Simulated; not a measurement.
Ionisation ladder of strontium, from Sr10+ to Sr19+. Each ion is in the ground configuration listed by NIST, and IE = E(next ion) - E(this ion). All-electron calculation, Dirac Kohn-Sham, PBEsol, spin-unpolarised, spherical densities, point nucleus; open shells fill j = l - 1/2 first. Program: a radial shooting solver on a logarithmic mesh with Libxc functionals.

species  configuration  E (hartree)  IE, Delta-SCF (eV)  <r> HOMO (bohr)  IE, NIST (eV)    kind  error (eV)
Sr10+        [Ar] 3d10  -3147.05577              323.62            0.486          324.1    exp.        -0.5
Sr11+         [Ar] 3d9  -3135.16298              366.76            0.474            362  theory        +4.8
Sr12+         [Ar] 3d8  -3121.68463              411.67            0.463            408  theory        +3.7
Sr13+         [Ar] 3d7  -3106.55606              458.29            0.452            454  theory        +4.3
Sr14+         [Ar] 3d6  -3089.71433              506.58            0.442            499  theory        +7.6
Sr15+         [Ar] 3d5  -3071.09796              556.50            0.432            562  theory        -5.5
Sr16+         [Ar] 3d4  -3050.64687              610.68            0.421            612  theory        -1.3
Sr17+         [Ar] 3d3  -3028.20469              664.02            0.413            665  theory        -1.0
Sr18+         [Ar] 3d2  -3003.80257              718.88            0.405            722  theory        -3.1
Sr19+         [Ar] 3d1  -2977.38406              775.25            0.397            774  theory        +1.2

Reference values: NIST Atomic Spectra Database (exp. = measured, semi-emp. = semi-empirical, theory = theoretical value adopted there). The ionisation energy per charge of the ion left behind rises most, in proportion, at Sr11+ ([Ar] 3d9), from 29.420 to 30.564 eV. Spin polarisation and multiplet splitting are left out, so open shells lie too high by an amount that depends on their filling.

Beside tabulated values, note that spin-unpolarised runs miss the spin-polarisation part of the exchange energy of open shells.

Run times: 11 timed runs behind this took 0.08 to 3.6 s of wall time each (median 0.09 s), on one thread (processor not recorded).
